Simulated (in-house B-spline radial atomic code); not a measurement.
Atomic self-consistent-field run: Md⁷⁺. Level of theory: scalar-relativistic (X2C) TPSSh, spin-polarised, spherical fractional occupations, Fermi nucleus of rms radius 5.89206 fm; calculated with a B-spline radial code for spherical atoms.

Command:
```bash
python run_scf.py task.json out
```
Settings (nuclear radius in fm, mass in u):
```
Z                101
configuration    [Rn] 5f8
hamiltonian      x2c
method           tpssh
spin_polarised   True
nucleus          fermi
rms_radius       5.89206
atomic_mass      258.09843
speed_of_light   137.035999084
```

Output (hartree, bohr):
```
 radial grid: 67 intervals, B-splines of order 8, outer radius 24.9351 bohr

 iter        energy (Eh)    residual
    1      -35649.136779    1.74e-01
    2      -35649.145188    2.50e-03
    3      -35649.145233    8.64e-04
    4      -35649.145233    3.90e-04
    5      -35649.145233    2.95e-05
    6      -35649.145233    5.40e-06
    7      -35649.145233    2.79e-06
    8      -35649.145233    1.35e-06
    9      -35649.145233    4.81e-07

 total energy                    -35649.14523
 kinetic                           46290.3482
 electron-nucleus                 -94153.1387
 Hartree                           12789.7744
 exact exchange                      -56.7318
 exchange-correlation               -519.3974

 orbital      occ     eigenvalue          <r>       <r^2>       <1/r>       r_max
 1s up      1.000     -5355.3885    0.0108041 0.000172341     175.215     0.00565
 1s down    1.000     -5355.3885    0.0108041 0.000172341     175.215     0.00565
 2s up      1.000     -1042.4507    0.0483518  0.00284953     42.6536     0.04127
 2s down    1.000     -1042.4500    0.0483516  0.00284951     42.6538     0.04127
 2p up      3.000      -844.3669    0.0464876   0.0026734     28.2133     0.03554
 2p down    3.000      -844.3659    0.0464873  0.00267336     28.2134     0.03554
 3s up      1.000      -274.4016     0.127257   0.0187143     14.7389      0.1186
 3s down    1.000      -274.3610     0.127247   0.0187114     14.7409      0.1186
 3p up      3.000      -220.2615     0.133057   0.0206813     10.9935      0.1228
 3p down    3.000      -220.2152     0.133044   0.0206779     10.9949      0.1228
 3d up      5.000      -175.8391      0.12303   0.0176915     9.73397      0.1015
 3d down    5.000      -175.7984     0.123013    0.017687      9.7352      0.1015
 4s up      1.000       -76.8385     0.274483   0.0852341     6.15148      0.2632
 4s down    1.000       -76.8134     0.274535   0.0852605     6.14881      0.2633
 4p up      3.000       -59.0742     0.298079    0.101075     4.87802      0.2841
 4p down    3.000       -59.0552     0.298096    0.101075     4.87677      0.2841
 4d up      5.000       -42.3192      0.31004     0.11059     4.29455      0.2882
 4d down    5.000       -42.2958     0.309995    0.110535     4.29414      0.2882
 5s up      1.000       -20.9955     0.557096    0.346968     2.73417      0.5351
 5s down    1.000       -20.8703     0.555658    0.345234     2.74507      0.5343
 5p up      3.000       -15.2389     0.626821    0.440736     2.22226      0.5956
 5p down    3.000       -15.0724     0.625003    0.438354     2.23168      0.5942
 4f up      7.000       -26.1276     0.299582    0.104125     3.93236      0.2459
 4f down    7.000       -26.0804      0.29957     0.10408      3.9316      0.2461
 5d up      5.000        -9.4604     0.719811    0.586666     1.85657      0.6643
 5d down    5.000        -9.2514     0.718432    0.585014     1.86299       0.662
 6s up      1.000        -6.0391       1.1527     1.47664      1.2056       1.087
 6s down    1.000        -5.8958      1.16396     1.50528     1.18856       1.092
 6p up      3.000        -4.4247      1.35915     2.05463    0.968572       1.268
 6p down    3.000        -4.3259      1.37601     2.10451    0.951833       1.279
 5f up      7.000        -4.1817     0.916817    0.977617     1.41178      0.7752
 5f down    1.000        -3.9174     0.930219     1.01112     1.39697      0.7759

 Slater integrals (Eh)
   F0(6p up,6p up)               0.660667
   F2(6p up,6p up)               0.364745
   F0(6p up,6p down)             0.656685
   F2(6p up,6p down)             0.363060
   F0(6p up,5f up)               0.756279
   F2(6p up,5f up)               0.328219
   G2(6p up,5f up)               0.180639
   G4(6p up,5f up)               0.141306
   F0(6p up,5f down)             0.753349
   F2(6p up,5f down)             0.329011
   F0(6p down,6p down)           0.652799
   F2(6p down,6p down)           0.361506
   F0(6p down,5f up)             0.749209
   F2(6p down,5f up)             0.323098
   F0(6p down,5f down)           0.746370
   F2(6p down,5f down)           0.323993
   G2(6p down,5f down)           0.182671
   G4(6p down,5f down)           0.141743
   F0(5f up,5f up)               0.983961
   F2(5f up,5f up)               0.502970
   F4(5f up,5f up)               0.334276
   F6(5f up,5f up)               0.247744
   F0(5f up,5f down)             0.977258
   F2(5f up,5f down)             0.497995
   (list cut)
```

Cost of the run: 0.74 s on 1 thread of Arm Neoverse V2 (shared host).

Caution: exact exchange at fractional occupations of open shells leaves self-interaction of up to several eV.

One-electron X2C: radii and densities carry no picture-change correction, so inner-shell <1/r> comes out high (for 1s by about 2 % at Z = 33, 5 % at 54, 10 % at 75, 30 % at 118) and <r> low.
